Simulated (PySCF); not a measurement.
## Unknowns

Theory: NMR shieldings at PBE0/pcSseg-1/GIAO, geometry: GFN2-xTB, in PySCF 2.14.0 with density-fitted response routines (rapidly exchanging positions averaged, no solvent, single conformer, relativity neglected).

Shifts are taken against calculated references (same method and geometry level): TMS for 1H (σ = 31.72 ppm) and 13C (σ = 186.93 ppm). Splittings of carbon signals by F and P are missing where no couplings were computed. Where no couplings were computed, multiplicities follow the n + 1 count of equivalent neighbours, and m marks all less simple cases (inequivalent or close neighbours, rings, F or P nearby). Shifts are as computed. Against solution values, carbons near 30 ppm lie about +3 ppm off and those near 130 ppm about +5 ppm. Of 1211 compounds with measured shifts, 218 miss one by over three times the rms of a fit or turn the order of signals round; such compounds aren't used in these exercises.

(1) C7H11F3O. 1H NMR (500 MHz, computed): δ 5.09 (br s, 1H), 4.86 (br s, 1H), 1.22 (s, 9H). 13C{1H} NMR (computed): δ 172.7 (C), 130.3 (C), 96.1 (CH2), 38.9 (C), 29.3 (CH3). Identify the compound.

(2) C7H4FN. 1H NMR (600 MHz, computed): δ 7.49 (d, 1H), 5.36 (m, 1H), 4.23 (m, 1H), 3.73 (m, 1H). 13C{1H} NMR (computed): δ 177.8 (C), 170.9 (CH), 135.7 (C), 118.7 (C), 116.6 (CH), 59.3 (CH), 39.4 (CH). Identify the compound.

Answers

(1) SMILES FC(OC(=C)C(C)(C)C)(F)F. The formula gives 1 degree of unsaturation (no ring in the answer). 5 carbon signals for 7 carbons: some carbons are equivalent by symmetry or fast rotation. Carbon types of the structure: 3 × C, 1 × CH2, 3 × CH3, which accounts for all hydrogens. δC 172.7: alkene carbon bearing oxygen; an sp2 carbon further deshielded by the attached heteroatom. δC 130.3: CF3 carbon; 4 electronegative neighbours deshield it. δC 96.1: β carbon of an enol-ether or enamine type C=C; the O or N lone pair pushes π density onto this β carbon and shields it. δC 38.9: allylic quaternary sp3 carbon; saturated and bonded to C and H only.

This is the structure that produced the data.

(2) SMILES N#CC1=C[C@@H]2C=C(F)[C@H]12. The formula gives 6 degrees of unsaturation (2 rings in the answer). 7 carbon signals for 7 carbons: no two carbons are equivalent. Carbon types of the structure: 3 × C, 4 × CH, which accounts for all hydrogens. δC 177.8, 135.7: fully substituted alkene carbon. δC 170.9, 116.6: alkene CH. δC 118.7: nitrile carbon; this is the usual window of a C≡N carbon, which has no attached hydrogen. δH 7.49, 5.36: hydrogen on an alkene CH; olefinic region.

The shifts were computed for this structure.

Cost: of two timed runs behind this (PBE0/pcSseg-1 NMR shielding; inputs of 13 to 22 atoms), the shorter took 29 s of wall time and the longer 70 s, on one thread of Arm Neoverse V1 or Arm Neoverse V2. The hosts were shared with other jobs.
